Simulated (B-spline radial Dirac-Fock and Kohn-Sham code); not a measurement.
Magnetic form factor of the 5f shell of Am³⁺

System: the Am³⁺ ion, configuration [Rn] 5f4 7s2 (not the ground configuration).

Level of theory: configuration-average Dirac-Fock orbitals; a radial B-spline solver. ⟨j_K⟩ is the integral of the 5f radial density with the spherical Bessel function j_K(4πsr), s = sin θ/λ.

Hund's rules give S = 2, L = 6, J = 4 for 5f4, so g = 0.600, and the dipole approximation is F = ⟨j0⟩ + C₂⟨j2⟩ with C₂ = (2 − g)/g = 2.333.

```
s (Å⁻¹)     ⟨j0⟩     ⟨j2⟩    ⟨j4⟩    ⟨j6⟩  F (dipole)
      0   1.0000   0.0000  0.0000  0.0000      1.0000
   0.05   0.9723   0.0110  0.0001  0.0000      0.9980
    0.1   0.8940   0.0413  0.0008  0.0000      0.9904
   0.15   0.7779   0.0838  0.0036  0.0001      0.9735
    0.2   0.6409   0.1296  0.0097  0.0005      0.9433
   0.25   0.4997   0.1704  0.0199  0.0016      0.8974
    0.3   0.3675   0.2007  0.0335  0.0038      0.8359
   0.35   0.2530   0.2180  0.0494  0.0074      0.7617
    0.4   0.1602   0.2223  0.0658  0.0125      0.6788
   0.45   0.0894   0.2154  0.0812  0.0190      0.5920
    0.5   0.0388   0.2001  0.0942  0.0263      0.5057
    0.6  -0.0144   0.1552  0.1104  0.0420      0.3478
    0.7  -0.0260   0.1062  0.1130  0.0560      0.2218
    0.8  -0.0176   0.0639  0.1047  0.0657      0.1315
    0.9  -0.0030   0.0325  0.0897  0.0703      0.0728
      1   0.0107   0.0120  0.0720  0.0701      0.0386
    1.1   0.0205   0.0005  0.0544  0.0662      0.0217
    1.2   0.0260  -0.0043  0.0387  0.0597      0.0159
    1.4   0.0266  -0.0029  0.0155  0.0432      0.0199
    1.6   0.0200   0.0036  0.0032  0.0272      0.0285
```

Radial moments of the shell: ⟨r²⟩ = 1.526, ⟨r⁴⟩ = 4.156, ⟨r⁶⟩ = 18.89 in powers of bohr.

Values without a named source are computed, but for edge energies of neutral atoms, which are taken from tables.
